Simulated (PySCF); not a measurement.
# Au(NCMe)Cl: computed shieldings and shifts

Au(NCMe)Cl, C2H3AuClN, point group C3v.

Geometry (Å), atoms numbered from 1 in this order:
```xyz
8

Au   -0.0101    0.0042   -2.7910
N    -0.0095   -0.0054   -0.8071
C    -0.0024   -0.0039    0.3460
C     0.0056   -0.0035    1.7924
H     0.2691    0.9970    2.1648
H     0.7435   -0.7300    2.1627
H    -0.9894   -0.2773    2.1722
Cl   -0.0067    0.0189   -5.0401
```

GIAO calculations in PySCF on the PBE0-D3(BJ)/def2-SVP structure: isolated species, scalar relativity only through the core potential, equivalent atoms averaged; basis pcSseg-1 (def2-TZVP on Au).

Problem. Give the isotropic shieldings (ppm) with KT2, PBE0.

Solution. 
| atoms | environment | KT2 | PBE0 |
| --- | --- | --- | --- |
| Cl8 | chlorine bonded to Au | 1043 | 1097 |
| N2 | nitrogen bonded to C, Au | 66.9 | 48.5 |
| C3 | carbon bonded to C, N | 87.1 | 73.4 |
| C4 | carbon bonded to C, 3 H | 181.3 | 183.0 |
| H5/H6/H7 | hydrogen on a carbon bonded to C | 29.01 | 29.10 |
| HOMO–LUMO gap (eV) | – | 4.05 | 6.05 |

Problem. And the chemical shifts, against references computed in the same way?

Solution. 
```json
{"atoms": "Cl8", "nucleus, reference": "³⁵Cl, HCl", "KT2": "-100", "PBE0": "-154"}
{"atoms": "N2", "nucleus, reference": "¹⁵N, NH3", "KT2": "197.4", "PBE0": "217.2"}
{"atoms": "C3", "nucleus, reference": "¹³C, TMS", "KT2": "96.1", "PBE0": "111.0"}
{"atoms": "C4", "nucleus, reference": "¹³C, TMS", "KT2": "1.9", "PBE0": "1.4"}
{"atoms": "H5/H6/H7", "nucleus, reference": "¹H, TMS", "KT2": "2.17", "PBE0": "2.17"}
```

Problem. Which part of the shielding of Cl8 depends on the functional?

Solution. Diamagnetic: KT2 1150, PBE0 1148 ppm; paramagnetic: KT2 -106, PBE0 -51 ppm. The diamagnetic part, set mainly by inner electrons, hardly moves; the paramagnetic part goes with low-lying magnetically allowed excitations and carries the spread.

Au is described by an effective core potential, so it has no shielding of its own here; spin–orbit effects on the atoms bonded to it, which can be large, are absent, and the values of these neighbours are rough. Experimental scales use liquid or dissolved standards, which lie at an offset from isolated NH3 (liquid NH3: subtract about 20 ppm). Unscaled 15N shifts of sp2 nitrogen come out 20 to 40 ppm too high even then.

Wall-clock times with 8 atoms in the input: PBE0/pcSseg-1 Au:def2-TZVP NMR shielding, 12 s; KT2/pcSseg-1 Au:def2-TZVP NMR shielding, 20 s. They ran on one thread (processor not recorded). Each time covers all that its run computed.
